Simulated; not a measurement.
Results of a calculation; reference values are marked as such.
Orbital eigenvalues (eV) of the seaborgium ion Sg10+, [Rn] 5f10, at several levels of relativity; Dirac values are averaged over j with weights 2j + 1. Spin-unpolarised spherical Kohn-Sham, LDA (Slater exchange, Perdew-Wang correlation), point nucleus unless stated (finite: rms radius 5.9666 fm), a radial shooting solver on a logarithmic mesh with Libxc functionals. A level marked "c x" has the speed of light scaled by that factor and shares open shells by 2j + 1; other Dirac levels either fill j = l - 1/2 first or share by 2j + 1.

shell,non-rel.,scalar-rel.,"Dirac, 2j+1 shares","Dirac, c x 1.25","change of magnitude, last against first (%)"
4s,-1902.7,-2572.5,-2557.0,-2250.7,+18.29
4p,-1738.9,-1928.9,-1980.7,-1874.0,+7.77
4d,-1431.0,-1423.7,-1416.4,-1424.9,-0.43
4f,-998.31,-933.16,-927.04,-955.49,-4.29
5s,-564.76,-754.41,-749.70,-662.69,+17.34
5p,-494.82,-542.15,-556.65,-529.04,+6.92
5d,-368.37,-361.21,-359.36,-363.52,-1.32
5f,-209.15,-192.17,-191.00,-198.01,-5.32
6s,-200.34,-245.39,-244.09,-223.34,+11.48
6p,-175.51,-184.65,-187.92,-182.27,+3.86
6d (empty),-133.75,-131.04,-130.64,-131.91,-1.38
7s (empty),-100.22,-114.93,-114.58,-107.95,+7.71

Run times: 4 timed runs behind this took 0.14 to 0.23 s of wall time each, on one thread (processor not recorded).
